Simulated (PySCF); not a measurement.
An unknown gives this computed stick spectrum. Level of theory: PySCF, TDDFT CAM-B3LYP/def2-SVPD, vertical, gas phase, core orbitals frozen in the response. Geometries: GFN2-xTB, one conformer each.

| state | E (eV) | f | main configurations (H = HOMO, L = LUMO) |
| --- | --- | --- | --- |
| S1 | 4.81 | 0.068 | H→L (92%) |
| S2 | 5.07 | 0.0045 | H-1→L (97%) |
| S3 | 5.69 | 0.061 | H→L+1 (64%), H→L+2 (29%) |
| S4 | 5.82 | 0.126 | H→L+2 (62%), H→L+1 (24%) |
| S5 | 5.86 | 0.0043 | H-1→L+1 (82%), H-1→L+2 (14%) |
| S6 | 6.62 | 0.0004 | H→L+3 (82%), H→L+4 (9%) |
| S7 | 6.81 | 0.0013 | H→L+4 (79%), H→L+3 (9%) |
| S8 | 7.03 | 0.332 | H-2→L (75%) |

Triplets computed (Tamm–Dancoff): 3.74, 3.98, 4.35 eV.

Question: Which candidate is it? All have the formula C5H6N2.
A. `Nc1cccnc1`
B. `CN[C@@H]1C=C1C#N`
C. `CC1=CC=CN=N1`

Answer: A. Its S1, at 4.81 eV, is the highest among the candidates; the nearest of the others has S1 at 4.37 eV. S1 is HOMO→LUMO (92%). Löwdin shares by element: HOMO carbon 44% or more, nitrogen 27% or more (atoms not listed hold the other 29%); LUMO carbon 52% or more, nitrogen 21% or more (atoms not listed hold the other 27%). At the same level the other candidates give, for their lowest levels:
- `Cc1cccnn1`: 3.63 eV (f 0.004); 4.26 eV (f 0.000); 5.68 eV (f 0.033); 6.09 eV (f 0.000); 6.52 eV (f 0.026); T1 2.87 eV; HOMO -7.98, LUMO -0.28 eV
- `CN[C@@H]1C=C1C#N`: 4.37 eV (f 0.001); 5.63 eV (f 0.084); 5.68 eV (f 0.045); 6.35 eV (f 0.003); 6.52 eV (f 0.002); T1 3.43 eV; HOMO -8.39, LUMO -0.75 eV

Conformer computed: `[NH2:1][c:2]1[cH:3][cH:4][cH:5][n:6][cH:7]1`: H–N1–C2–C3 -163°, H–N1–C2–C3 -21°.

Timing: 3 timed runs behind this (TDDFT CAM-B3LYP/def2-SVPD; inputs of 13 atoms) took 44 to 69 s of wall time each, on one thread of AMD EPYC or Arm Neoverse N1 (where recorded). Some hosts were shared with other jobs, which can slow a run.
